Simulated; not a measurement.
HOS, SMILES `[O+]S` (lower singlet) (charge 1, multiplicity 1). This singlet lies 1.19 eV below the relaxed triplet at the level composite: frozen-core CCSD(T) with HF/cc-pVQZ and the correlation energy extrapolated as X^-3 from cc-pVTZ and cc-pVQZ, plus CCSDT(Q) minus CCSD(T) in cc-pVDZ.

Cartesian coordinates (Å):
```xyz
3

O      1.1428    -0.2144     0.0000
S     -0.0569     0.5771     0.0000
H     -1.0859    -0.3627     0.0000
```
Charge +1, spin multiplicity 1.

The restricted HF start is unstable towards unrestricted orbitals.

Task: Give the natural occupations of the active orbitals, the CASSCF energy and the corrected energy for frozen-core fic-MRCISD+Q@CASSCF(2e,2o)/cc-pVTZ // B3LYP-D3(BJ)/def2-TZVP.

Result: 
```yaml
natural_occupations: 1.86, 0.14
CASSCF energy: -472.6539 Ha
corrected_energy: -473.0355 Ha
weight_of_the_reference: 0.906
```
